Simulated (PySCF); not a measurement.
Rows and methods have been separated. Pair them.

Species: Cu(acnac)(CNtBu), C₁₀H₁₇CuN₂O (singlet state).
SMILES: `CC1=CC(C)=[NH]->[Cu](<-[C-]#[N+]C(C)(C)C)[O]1`

The closed-shell ground state was solved 3 times with PySCF (density fitting, gas phase), always in the pcSseg-1 (pcSseg-2 on Cu) basis (379 functions), with these functionals: B3LYP, PBE and PBE0. Isolated species at its PBE0-D3(BJ)/def2-SVP geometry, gas phase.

```csv
row,total energy (Eh),HOMO (eV),LUMO (eV),dipole (D)
P,-2216.6488,-5.11,-0.32,5.43
Q,-2215.6255,-4.18,-1.07,5.01
R,-2215.6497,-5.30,-0.11,5.53
```

Q: Which functional belongs to which row?

A: P = B3LYP, Q = PBE, R = PBE0. By rising HOMO–LUMO gap: PBE (GGA) 3.11 eV; B3LYP (global hybrid, 20 % exact exchange) 4.79 eV; PBE0 (global hybrid, 25 % exact exchange) 5.19 eV. Total energies of different functionals aren't bounds to one another; each is stationary for its own functional.

Timing: 3 timed runs behind this (inputs of 31 atoms) needed 4.9 to 6 min of wall time each, on 2 threads of Intel Xeon Platinum 8259CL. The hosts were shared with other jobs.
